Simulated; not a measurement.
The numbers below are computed, except where a source is named.
All-electron atom: the bromine ion Br4+ in [Ar] 3d9 4s2 4p1 4f1 (not the ground configuration). Level of theory: scalar-relativistic Kohn-Sham, LDA (Slater exchange, Perdew-Wang correlation), spin-polarised, spherical densities, point nucleus; open shells are filled with parallel spins first (a radial shooting solver on a logarithmic mesh with Libxc functionals).

Local quantities along the radius. ELF = 1/(1 + alpha^2) is the electron localisation function; alpha = (tau - tau_W)/tau_unif compares the Pauli kinetic energy density with that of the uniform gas (summed over spins); r v_xc is r times the local exchange-correlation potential of spin up (hartree bohr); 4 pi r^2 rho is in e/bohr. tau is taken from the large components.

r (bohr)    ELF    alpha    r v_xc  4 pi r^2 rho
0.002541  1.000  0.01994  -0.07779         2.396
0.003362  1.000  0.02105   -0.1004         3.887
0.004449  0.999  0.02297   -0.1287         6.190
0.005886  0.999  0.02611   -0.1637         9.619
0.007851  0.999  0.03141   -0.2073         14.63
0.01039   0.998  0.04013   -0.2571         21.07
0.01374   0.997  0.05569   -0.3129         28.68
0.01819   0.993  0.08585   -0.3718         36.30
0.02426   0.977   0.1535   -0.4301         41.98
0.03209   0.911   0.3120   -0.4776         43.26
0.04246   0.674   0.6961   -0.5123         40.10
0.05664   0.350    1.363   -0.5456         36.02
0.07494   0.326    1.439   -0.6078         37.36
0.09915   0.582   0.8479   -0.7133         45.38
0.1312    0.777   0.5351   -0.8194         51.56
0.175     0.723   0.6189   -0.8685         45.23
0.2315    0.353    1.355   -0.8591         31.92
0.3063    0.290    1.563   -0.9159         28.05
0.4053    0.651   0.7322    -1.071         33.45
0.5406    0.777   0.5362    -1.152         30.79
0.7153    0.622   0.7799    -1.070         17.89
0.9464    0.250    1.732   -0.9124         7.630
1.252     0.270    1.645   -0.8524         4.030
1.67      0.471    1.060   -0.8299         2.410
2.21      0.112    2.809   -0.7341         1.063
2.924     0.026    6.118   -0.6448        0.4628
3.9       0.015    8.105   -0.5698        0.2176
5.16      0.004    15.82   -0.4193       0.05861
6.827     0.000    62.12   -0.2248      0.005679
9.033     0.000    603.0  -0.07853     0.0001419

On this mesh the ELF has minima near r = 0.065, 0.27, 1.1 bohr, which separate the shells, and maxima near 0.0017 (1.00), 0.15 (0.79), 0.54 (0.78), 1.7 (0.47).

Self-consistent cycle (total energy in hartree, residual of the potential): 1: -2585.739924, 1e+01; 2: -2592.176827, 6e+00; 3: -2594.713480, 4e-01; 4: -2594.733141, 4e-01; 5: -2594.745858, 8e-02; 6: -2594.746898, 5e-03; 7: -2594.746891, 2e-04; 8: -2594.746892, 6e-05; 9: -2594.746892, 6e-06; 10: -2594.746892, 3e-06; 11: -2594.746892, 1e-06; 12: -2594.746892, 2e-07; 13: -2594.746892, 6e-09.

The calculation behind this took 0.23 s (wall time) on one thread (processor not recorded).
